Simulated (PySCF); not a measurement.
All of these have the formula C3H10O2Si2. Level of theory: PySCF 2.14.0, density-fitted response routines, TDDFT CAM-B3LYP/def2-SVPD, vertical, gas phase, core orbitals frozen in the response. Geometries: GFN2-xTB; one conformer of each isolated species. Triplets are in the Tamm–Dancoff approximation. 'Strongest' means the level of largest summed f among the lowest 8 singlets; it needn't be the same kind of state in each.

Question: Rank by computed HOMO–LUMO gap, lowest first.
A. `C=C(C[SiH3])O[SiH2]O`
B. `C[Si]1(C)CO[SiH2]O1`
C. `COC[SiH2][SiH2]C=O`
D. `O([SiH2]C[SiH3])C(=O)C`

Answer: C (8.15 eV), A (8.90 eV), B (10.24 eV), D (10.47 eV).

```tsv
SMILES	gap (eV)	f (S1)	HOMO (eV)	f (strongest)	α (au)	S1 (eV)	S1 mainly
COC[SiH2][SiH2]C=O	8.15	0.002	-8.19	0.09	99.8	3.46	H→L (91%)
C=C(C[SiH3])O[SiH2]O	8.90	0.036	-8.16	0.15	94.7	6.28	H→L (83%)
C[Si]1(C)CO[SiH2]O1	10.24	0.001	-9.26	0.06	85.9	7.31	H-1→L+1 (68%)
CC(=O)O[SiH2]C[SiH3]	10.47	0.001	-9.65	0.13	93.6	5.87	H→L+2 (90%)
```

H and L stand for HOMO and LUMO.

Run times: 4 timed runs behind this (TDDFT CAM-B3LYP/def2-SVPD; inputs of 17 atoms) took 62 s to 2.9 min of wall time each, on one thread of various Arm Neoverse and Intel Xeon processors. The hosts were shared, so the times are rough.
